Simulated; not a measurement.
Reactions of FH2InSe, SMILES `[F][InH][SeH]`.

Calculated with an electronic-structure code (gas phase, PBE0-D4/def2-TZVP geometries, no zero-point term in ΔE). CBS: MP2 limit from def2 TZ/QZ plus the TZ coupled-cluster correction, frozen cores. This one scheme is used for every species. Functionals use def2-TZVPP. Elements past krypton have def2 core potentials. For Ga, Ge, Hf, I, In, Se outer-core shells are correlated without core-valence functions, which leaves a few kJ/mol of doubt a bond. Scalar relativity is left out up to krypton. One conformer a species, not always the lowest. Close contacts that the SMILES don't draw, and that count in the energies: Se···Al 2.74 Å in `[OH][Al]([F])[CH2][SeH]`.

```csv
reaction,CCSD(T)/CBS(def2) (eV)
`[F][InH][SeH]` + `C[O][GeH]([F])[F]` → `C[O][Ge]([F])([F])[SeH]` + `[F][InH2]`,?
`[F][InH][SeH]` + `C[N](C)[Hf]([F])([Cl])[I]` → `[F][InH][I]` + `C[N](C)[Hf]([F])([Cl])[SeH]`,0.18
`[F][InH][SeH]` + `C=C[Si](F)(F)F` → `F[Si](F)(F)[SeH]` + `C=[CH][InH][F]`,0.83
`[F][InH][SeH]` + `OCO` → `OC(O)[SeH]` + `[F][InH2]`,1.78
`[F][InH][SeH]` + `[OH][Al]([F])[CH2]CF` → `[OH][Al]([F])[CH2][SeH]` + `F[CH2][InH][F]`,1.65
`[F][InH][SeH]` + `FCC(F)F` → `[SeH][InH2]` + `FC(F)C(F)F`,1.39
`[F][InH][SeH]` + `[NH2][Ga]([Cl])[O][SiH3]` → `[F][In]([Cl])[SeH]` + `[NH2][GaH][O][SiH3]`,?
`[F][InH][SeH]` + H₂S → `[F][InH][SH]` + H₂Se,0.22
```

Q: Fill in the missing values. (An estimate is asked.)

A: Computed: `[F][InH][SeH]` + `C[O][GeH]([F])[F]` → `C[O][Ge]([F])([F])[SeH]` + `[F][InH2]`: +0.64 eV; `[F][InH][SeH]` + `[NH2][Ga]([Cl])[O][SiH3]` → `[F][In]([Cl])[SeH]` + `[NH2][GaH][O][SiH3]`: +0.08 eV.

Largest T1 diagnostic: 0.016, for `[F][InH2]`.

Wall-clock times of runs on species here (3 to 14 atoms): PBE0-D4/def2-TZVPP single point (24 runs), 0.25 to 10 s each on 2 to 4 threads, plus one NVIDIA H100 GPU for 3 of the runs; PBE0-D4/def2-TZVP vibrational analysis (22 runs), 2.9 s to 6.2 min each on 2 to 4 threads, plus one NVIDIA H100 GPU for 3 of the runs. They ran on various AMD EPYC, Arm Neoverse and Intel Xeon processors (where recorded). Some hosts and some GPUs were shared, so the times are rough. The program was a development build.
